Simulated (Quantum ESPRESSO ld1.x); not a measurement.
Fm62+, 38 electrons, occupied as [Kr] 4d2. All-electron calculation, Dirac Kohn-Sham, PBEsol, spin-unpolarised, spherical densities, point nucleus; open shells are shared between the two j in proportion to 2j + 1. Program: ld1.x of Quantum ESPRESSO 7.5.

Normalised radial functions P(r) = r R(r) (large component), r in bohr:

r           4d3/2
0.001849   0.0012
0.00235    0.0020
0.002964   0.0033
0.003768   0.0057
0.00479    0.0098
0.006041   0.0167
0.00768    0.0291
0.009763   0.0504
0.01231    0.0852
0.01565    0.1448
0.0199     0.2409
0.02509    0.3826
0.0319     0.5921
0.04055    0.8641
0.05114    1.1539
0.06501    1.3919
0.08199    1.4165
0.1042     1.0539
0.1325     0.2123
0.1671    -0.8977
0.2124    -1.8932
0.27      -2.2098
0.3406    -1.7471
0.4329    -0.9163
0.5504    -0.3001
0.6941    -0.0591
0.8823    -0.0054

4d3/2: eigenvalue -4122.9 eV, 1 radial node at r = 0.139 bohr, <r> = 0.266 bohr, 90 % of the charge inside 0.388 bohr.

Cost: the run behind this took 0.67 s (wall time) on one thread (processor not recorded).
